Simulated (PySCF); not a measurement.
# How methods differ on the excitation energy of Po⁺

Po⁺ [Xe] 4f14 5d10 6s2 6p3 (4S) → Po⁺ [Xe] 4f14 5d10 6s1 6p3 6d1 (6D), as a difference of total energies. Calculation: PySCF 2.14, in aug-cc-pwCVTZ-PP with ECP60MDF; a scalar-relativistic core potential. Correlated levels: valence: 5s2 5p6 5d10 frozen. The calculations carry no spin-orbit coupling.

```json
{"method": "UHF", "excitation energy (eV)": "17.952"}
{"method": "MP2 (valence)", "excitation energy (eV)": "18.894"}
{"method": "SCS-MP2 (valence)", "excitation energy (eV)": "19.220"}
{"method": "CCSD (valence)", "excitation energy (eV)": "18.988"}
{"method": "CCSD(T) (valence)", "excitation energy (eV)": "19.024"}
```

Problem. How much does correlation contribute at CCSD(T) (valence)?

Solution. 19.024 − (17.952) = 1.072 eV, measured against UHF.

Spin-orbit coupling is strong in these open shells (close to jj coupling). The scalar numbers leave it out and a first-order estimate fails, so it can dominate the gap to the real levels.

The promoted electron is Rydberg-like, and one or two diffuse shells describe it only roughly, which tends to raise the upper state.
